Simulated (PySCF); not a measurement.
How the electrostatic solvation energy scales with the dielectric constant

System: HfO (SMILES [O]=[Hf]), singlet, at a GFN2-xTB geometry (such geometries of metal compounds can be far from the true shape) (core potentials on Hf). Level: PySCF with M062X/def2-SVPD. Sums are taken with unrounded values, so a last digit can differ.

IEF-PCM at a fixed geometry gives E(solvent) - E(gas) = -10.95 kcal/mol in water (ε = 78.3553). Other solvents: methanol (ε = 32.613), dichloromethane (ε = 8.93), tetrahydrofuran (ε = 7.4257).

Question: Estimate the other solvents by scaling with f(ε) = (ε - 1)/(2ε + 1) (Onsager, for a dipole).

Answer: f = 0.4905 for water; each estimate is -10.95 × f(ε)/0.4905.
| solvent | f(ε) | estimate (kcal/mol) | IEF-PCM run (kcal/mol) |
|---|---|---|---|
| methanol | 0.4774 | -10.65 | -10.58 |
| dichloromethane | 0.4205 | -9.38 | -9.05 |
| tetrahydrofuran | 0.4054 | -9.05 | -8.66 |
The scaling leaves out higher multipoles, the cavity's shape and the solute's polarisation. Cavity and dispersion terms are in neither column.
